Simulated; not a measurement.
Q: All-electron atom: Th0.25+ in [Ne] 3s1.75 3p6 3d10 4s2 4p6 4d10 4f14 5s2 5p6 5d10 6s2 6p6 6d2 7s2 (fractional occupations, a model configuration). Calculated with a radial shooting solver on a logarithmic mesh with Libxc functionals: scalar-relativistic Kohn-Sham, PBE, spin-unpolarised, spherical densities, point nucleus. Some entries of the table are withheld. Estimate them.

orbital  occ.  eigenvalue (eV)  <r> (bohr)
1s          2        -110099.8     0.01408
2s          2        -20438.60     0.05917
2p          6        -17099.61     0.05486
3s       1.75        -5136.507         (1)
3p          6        -4204.350      0.1564
3d         10        -3372.173      0.1421
4s          2        -1297.445      0.3311
4p          6        -992.2974      0.3557
4d         10        -677.0174      0.3695
4f         14        -339.7680      0.3680
5s          2        -289.0221         (2)
5p          6        -195.7575      0.7813
5d         10         -95.4006      0.9216
6s          2         -48.7448         (3)
6p          6         -25.7758       1.854
7s          2              (4)       3.917
6d          2          -4.8275       2.984

A: 
(1) 3s <r> (bohr): 0.1526
(2) 5s <r> (bohr): 0.6947
(3) 6s <r> (bohr): 1.522
(4) 7s eigenvalue (eV): -5.8434

Run time: the calculation behind this needed 0.18 s of wall time on one thread (processor not recorded).
